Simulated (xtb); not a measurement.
Harmonic IR lines of one isomer of C₃H₆Si, unscaled. These are xtb with GFN2-xTB values and carry that method's errors.

```json
[
 {"wavenumber (cm⁻¹)": "499", "relative intensity": "26"},
 {"wavenumber (cm⁻¹)": "538", "relative intensity": "19"},
 {"wavenumber (cm⁻¹)": "734", "relative intensity": "5.8"},
 {"wavenumber (cm⁻¹)": "816", "relative intensity": "52"},
 {"wavenumber (cm⁻¹)": "1143", "relative intensity": "4.1"},
 {"wavenumber (cm⁻¹)": "1656", "relative intensity": "6.3"},
 {"wavenumber (cm⁻¹)": "2286", "relative intensity": "100"},
 {"wavenumber (cm⁻¹)": "2319", "relative intensity": "33"},
 {"wavenumber (cm⁻¹)": "2990", "relative intensity": "14"},
 {"wavenumber (cm⁻¹)": "3004", "relative intensity": "4.6"},
 {"wavenumber (cm⁻¹)": "3056", "relative intensity": "17"}
]
```

Q: Say which structure gives these lines.
(A) `CC1=C[SiH2]1`
(B) `C[SiH]1C=C1`
(C) `C=CC=[SiH2]`
(D) `[SiH3]C1=CC1`

A: A, `CC1=C[SiH2]1`
